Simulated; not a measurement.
Results of a calculation; reference values are marked as such.
Ionisation ladder of einsteinium, from Es V to Es X. Each ion is in the ground configuration listed by NIST, and IE = E(next ion) - E(this ion). Level of theory: non-relativistic Kohn-Sham, PBE, spin-polarised, spherical densities, point nucleus; open shells are filled with parallel spins first (spin-orbit coupling, left out, can overturn this in heavy ions); relativity is left out, which matters for an element this heavy (a radial shooting solver on a logarithmic mesh with Libxc functionals).

\begin{tabular}{lrrrrrrrr}
species & configuration & E (hartree) & IE, Delta-SCF (eV) & -e(HOMO) (eV) & HOMO & IE, NIST (eV) & kind & error (eV) \\ \hline
Es V & [Rn] 5f9 & -30546.2008 & 66.432 & 57.498 & 5f down & 54 & theory & +12.332 \\
Es VI & [Rn] 5f8 & -30543.7594 & 84.969 & 75.539 & 5f down & 71 & theory & +13.969 \\
Es VII & [Rn] 5f7 & -30540.6369 & 109.91 & 91.958 & 6p down & 97 & theory & +12.9 \\
Es VIII & [Rn] 5f6 & -30536.5979 & 130.72 & 108.42 & 6p down & 113 & theory & +17.8 \\
Es IX & [Rn] 5f5 & -30531.7940 & 152.34 & 125.51 & 6p down & 137 & theory & +15.3 \\
Es X & [Rn] 5f4 & -30526.1957 & 92.584 & 143.19 & 6p down & 157 & theory & -64.416 \\
\end{tabular}

Reference values: NIST Atomic Spectra Database (exp. = measured, semi-emp. = semi-empirical, theory = theoretical value adopted there). Errors are taken from the NIST values before rounding. The ionisation energy per charge of the ion left behind rises most, in proportion, at Es VII ([Rn] 5f7), from 14.161 to 15.701 eV. Relativity is left out here, which matters for elements this heavy. Open shells are spherical and high-spin; term and fine-structure splittings are not resolved. Where the value falls from one ion to the next, the NIST configurations are not the lowest of this model.

Run times: 7 timed runs behind this took 0.32 to 5.5 s of wall time each (median 0.34 s), on one thread (processor not recorded).
